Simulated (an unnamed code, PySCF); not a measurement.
Al(F)(OH)2(HOMe) (CH₆AlFO₃), SMILES CO.[OH][Al]([OH])[F] (of its parts, which are bonded in the computed structure), neutral, multiplicity 1. Atoms are numbered in the order given.

```xyz
12

Al    -0.0941     0.5610    -0.2618
F      1.1922     1.6195    -0.4515
O     -1.0489     0.7846     1.1469
H     -1.0684     1.6107     1.6298
O     -0.7712    -0.1024    -1.7069
H     -0.9504     0.3863    -2.5095
C      0.2737    -1.9380     1.3025
O      0.5718    -1.2148     0.1095
H     -0.7470    -2.3443     1.2668
H      0.3285    -1.2202     2.1278
H      1.0074    -2.7447     1.4382
H      0.2677    -1.6679    -0.6963
```
Charge 0, spin multiplicity 1.

Geometry: PBE0-D3(BJ)/def2-SVP. One conformer was computed; it need not be the lowest.

Vertical ionisation energy (IE) and electron affinity (EA) in eV. Rows of orbital energies are one-electron estimates. Where ΔSCF, EOM or ADC give a negative EA the extra electron is unbound and the value depends on the basis.

```csv
level,IE,EA
"−ε(HOMO), −ε(LUMO), B3LYP/def2-TZVP (PySCF)",[?],[?]
"ΔSCF, ωB97X-V/def2-SVPD (unnamed code), final states of multiplicity 2 and 2",11.20,-1.11
```

### Question
Fill in the missing entries. (The exact figures need the calculation; the answer reports its results.)

### Answer

- −ε(HOMO), −ε(LUMO), B3LYP/def2-TZVP (PySCF), IE: 8.03
- −ε(HOMO), −ε(LUMO), B3LYP/def2-TZVP (PySCF), EA: 0.19

### Question
What vertical singlet–triplet gap does ΔSCF give with ωB97X-V/def2-SVPD (unnamed code)? (The exact figures need the calculation; the answer reports its results.)

### Answer
7.54 eV (triplet above singlet where positive).
